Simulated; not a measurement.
The actinium ion Ac+, [Rn] 7s2. Calculated with a radial shooting solver on a logarithmic mesh with Libxc functionals: non-relativistic Kohn-Sham, exchange-only PBE, spin-polarised, spherical densities, point nucleus. Every spin shell is full or empty, so the densities are truly spherical. Functionals are evaluated on that one density, not self-consistently. Rank these orbital-free kinetic functionals by their error against the exact value of the orbitals, and give that value: Thomas-Fermi, TF + vW/9, TF + vW/5, LC94, APBEK, Perdew 92, Thakkar, Pearson, LKT, PG1, DePristo-Kress, Ernzerhof.

Answer. Exact: 23720.4 hartree. From best to worst, with 100 (|E| - |E exact|)/|E exact| (equal figures are ties): LC94 +0.04, APBEK +0.06, DePristo-Kress -0.19, Ernzerhof -0.45, Perdew 92 -0.64, TF + vW/9 -0.65, Pearson -0.79, Thakkar -0.79, TF + vW/5 +2.38, Thomas-Fermi -4.45, PG1 +11.91, LKT +15.30.

The calculation behind this took 0.26 s on one thread (processor not recorded).
